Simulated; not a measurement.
The numbers below are computed, except where a source is named.
Rb IV, 34 electrons, occupied as [Ar] 3d10 4s2 4p(up 2, down 2) (spins set by hand, not the high-spin state). Level of theory: scalar-relativistic Kohn-Sham, r2SCAN, spin-polarised, spherical densities, finite nucleus; meta-GGA in the generalised Kohn-Sham scheme; Fermi nuclear charge, rms radius 4.2036 fm (a radial shooting solver on a logarithmic mesh with Libxc functionals).

Unscreened Slater integrals over Kohn-Sham orbitals (cm^-1). They are taken over the spin-up orbitals.

F0(4p,4p): 125850
F2(4p,4p): 66874
F0(4p,4s): 132780
G1(4p,4s): 90100
F0(4p,3d): 162380
F2(4p,3d): 36022
G1(4p,3d): 11924
G3(4p,3d): 11216
F0(4s,4s): 141270
F0(4s,3d): 179440
G2(4s,3d): 15213
F0(3d,3d): 383410
F2(3d,3d): 185630
F4(3d,3d): 117230

Derived for the open shells (J is the average intra-shell exchange parameter used in DFT+U). 4p: J = F2/5 = 13370 cm^-1.

Timing: the run behind this took 0.17 s on one thread (processor not recorded).
